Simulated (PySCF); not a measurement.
## The 44-electron isoelectronic series, non-relativistic

Calculated with PySCF 2.14 from differences of total energies of unrestricted determinants, without spin-orbit coupling. Each ion has its own even-tempered basis scaled to its charge (18s12p9d4f3g for the first); frozen: [Ar] 3d10. Ionisation energies in eV, correlation energies of the ion in mhartree.

| ion | configuration | UHF | LDA | PBE | PBE0 | r2SCAN | MP2 (outer shells) | E_corr MP2 | NIST (with spin-orbit, Breit and QED) |
| --- | --- | --- | --- | --- | --- | --- | --- | --- | --- |
| Ra⁴⁴⁺ | [Kr] 4d8 (3F) | 2347.8 | 2350.0 | 2349.9 | 2349.9 | 2350.2 | 2348.1 | -338.5 | 2338 ± 4 (t) |
| U⁴⁸⁺ | [Kr] 4d8 (3F) | 2728.4 | 2730.7 | 2730.5 | 2730.6 | 2730.9 | 2728.7 | -316.4 | 2718 ± 4 (t) |
| Pu⁵⁰⁺ | [Kr] 4d8 (3F) | 2928.9 | 2931.2 | 2931.1 | 2931.2 | 2931.4 | 2929.2 | -309.4 | 2918 ± 4 (t) |
| Cm⁵²⁺ | [Kr] 4d8 (3F) | 3136.4 | 3138.8 | 3138.7 | 3138.7 | 3139.0 | 3136.7 | -304.7 | 3125 ± 4 (t) |
| Cf⁵⁴⁺ | [Kr] 4d8 (3F) | 3350.7 | 3353.1 | 3353.0 | 3353.0 | 3353.3 | 3351.0 | -300.3 | 3340 ± 5 (t) |
| Fm⁵⁶⁺ | [Kr] 4d8 (3F) | 3572.2 | 3574.6 | 3574.5 | 3574.5 | 3574.7 | 3572.5 | -297.8 | 3561 ± 5 (t) |
| No⁵⁸⁺ | [Kr] 4d8 (3F) | 3800.4 | 3802.8 | 3802.7 | 3802.7 | 3802.9 | 3800.7 | -295.6 | 3790 ± 6 (t) |
| Rf⁶⁰⁺ | [Kr] 4d8 (3F) | 4034.4 | 4036.8 | 4036.7 | 4036.7 | 4036.9 | 4034.6 | -293.9 | 4025 ± 10 (t) |
| Sg⁶²⁺ | [Kr] 4d8 (3F) | 4276.1 | 4278.6 | 4278.5 | 4278.5 | 4278.6 | 4276.3 | -285.7 | 4267 ± 15 (t) |

Question: Interpolate the row of Th⁴⁶⁺.

Answer: configuration [Kr] 4d8 (3F); UHF 2534.6; LDA 2536.8; PBE 2536.7; PBE0 2536.8; r2SCAN 2537.0; MP2 (outer shells) 2534.9; E_corr MP2 -326.2; NIST (with spin-orbit, Breit and QED) 2524 ± 4 (t).

Each ion has its own basis, so a series isn't perfectly smooth.

NIST values marked (s) are semi-empirical, (t) theoretical. Open shells are high-spin determinants of the terms that Hund's rules give; for the heavier ions, far from LS coupling, these are not the ground levels.

All relativistic terms are absent from the calculated values; where these lie close to NIST, scalar and spin-orbit shifts of opposite sign can cancel.
